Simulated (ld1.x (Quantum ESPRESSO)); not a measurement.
**Ru (Z = 44) TM: all-electron and pseudo phase curves**

| Property | Result |
| --- | --- |
| Element | Ru (Z = 44) |
| Generator | ld1.x (Quantum ESPRESSO) 7.5 |
| Type | norm-conserving Troullier–Martins (Kleinman–Bylander form) |
| Functional | PBE |
| Relativity | scalar-relativistic |
| Frozen core | [Ar] 3d10 |
| Valence charge | 16 |
| Reference configuration | 4s2 4p6 4d7 5s0 5p1 |
| Partial waves | 4s (bound): rc 1.15 bohr; 4p (bound): rc 1.45 bohr; 4d (bound): rc 2.10 bohr |
| Local potential | the d channel |
| Core correction | Bessel-smoothed model core inside 0.70 bohr |

Occupied shells without a wave of their own: 5p. They enter only through the test configuration that unscreens the potential, and ld1.x also counts them in the model core charge.

The phase is arctan(r·u′/u) with u = r·R(r), unwrapped; energies in Ry, scanned from -8 to 5 Ry. A pole is an energy at which the radial function vanishes at the test radius. The pseudo phase is shifted by a multiple of π to meet the all-electron one at the reference energy, and phase errors are pseudo minus all-electron; the curves can meet again beyond the range given. Levels narrower than the energy grid can be missing from the lists of poles.

```tsv
channel	radius (bohr)	reference energy (Ry)	poles, all-electron	poles, pseudo	unbroken range about the reference energy with phases within 0.05 rad	phase error 1 Ry above the reference energy (rad)
s	2.30	-5.73	-5.66, 3.88	-5.66, 3.56	the whole range	+0.001
p	2.30	-3.53	-3.37	-3.37	the whole range	+0.001
d	2.30	-0.50	0.16	0.17	below 2.5	+0.004
```

ld1.x takes every shell without a wave as core, so the model core holds the 5p electrons as well and exchange and correlation see them twice. This cancels in the reference configuration, but the file is broken for other ones, and its errors say nothing about a proper core correction.

Phases in the s channel:

```csv
E (Ry),all-electron,pseudo
-8.00,1.396,1.396
-7.76,1.392,1.392
-7.52,1.387,1.387
-7.28,1.381,1.382
-7.04,1.375,1.375
-6.80,1.366,1.367
-6.56,1.354,1.355
-6.32,1.335,1.335
-6.08,1.290,1.291
-5.84,0.871,0.872
-5.60,-1.640,-1.639
-5.36,-1.718,-1.718
-5.12,-1.745,-1.744
-4.88,-1.761,-1.760
-4.64,-1.774,-1.773
-4.40,-1.785,-1.784
-4.16,-1.796,-1.795
-3.92,-1.807,-1.806
-3.68,-1.819,-1.818
-3.44,-1.832,-1.831
-3.20,-1.846,-1.844
-2.96,-1.861,-1.860
-2.72,-1.879,-1.877
-2.48,-1.900,-1.897
-2.24,-1.924,-1.921
-2.00,-1.952,-1.949
-1.76,-1.987,-1.984
-1.52,-2.031,-2.027
-1.28,-2.087,-2.082
-1.04,-2.161,-2.155
-0.80,-2.264,-2.257
-0.56,-2.410,-2.402
-0.32,-2.624,-2.619
-0.08,-2.932,-2.932
0.16,-3.316,-3.327
0.40,-3.685,-3.704
0.64,-3.965,-3.987
0.88,-4.157,-4.179
1.12,-4.289,-4.309
1.36,-4.382,-4.401
1.60,-4.451,-4.470
1.84,-4.504,-4.522
2.08,-4.546,-4.563
2.32,-4.580,-4.597
2.56,-4.609,-4.626
2.80,-4.633,-4.651
3.04,-4.654,-4.672
3.28,-4.673,-4.692
3.52,-4.690,-4.710
3.76,-4.705,-4.726
4.00,-4.720,-4.742
4.24,-4.733,-4.758
4.48,-4.746,-4.773
4.72,-4.759,-4.788
4.96,-4.771,-4.804
```

The calculation behind this took 2.1 s of wall time on one thread (processor not recorded).
